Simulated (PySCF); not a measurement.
C₆ coefficients of unlike pairs at UHF

Calculated with PySCF 2.14 from the dipole response of each species, C₆(A,B) = (3/π) ∫ α_A(iu) α_B(iu) du, in atomic units, from isotropic polarisabilities. For ions this is the dispersion term alone; charge-induced terms of lower order in 1/R come first.

```csv
species,configuration,basis,relativity,α (bohr³),C₆ (like pair)
Ti²⁺,[Ar] 3d2 (3F),aug-cc-pwCVTZ-DK (10s9p7d4f3g),spin-free X2C,4.308,13.14
I³⁺,[Kr] 4d10 5s2 5p2 (3P),aug-cc-pVQZ-PP with ECP28MDF (7s7p5d3f2g),core potential,10.57,58.55
Ga,[Ar] 3d10 4s2 4p1 (2P),def2-TZVPPD (7s5p5d1f),none,53.98,467.0
At²⁺,[Xe] 4f14 5d10 6s2 6p3 (4S),def2-QZVPPD with the def2 core potential (60 electrons) (8s7p5d4f1g),core potential,15.86,131.9
```

Task: Estimate C₆ for At²⁺ with I³⁺.

Result: The integral gives 87.83. The combination rule 2 C_A C_B / (C_A α_B/α_A + C_B α_A/α_B) gives 87.87 and the geometric mean 87.87.

No spin-orbit coupling is included, so At²⁺, close to jj coupling, stand for model states.

The other pairs:

```csv
pair,C₆
"Ga, I³⁺",143.8
"Ga, Ti²⁺",61.80
"At²⁺, Ti²⁺",40.96
"At²⁺, Ga",215.2
"I³⁺, Ti²⁺",27.20
```
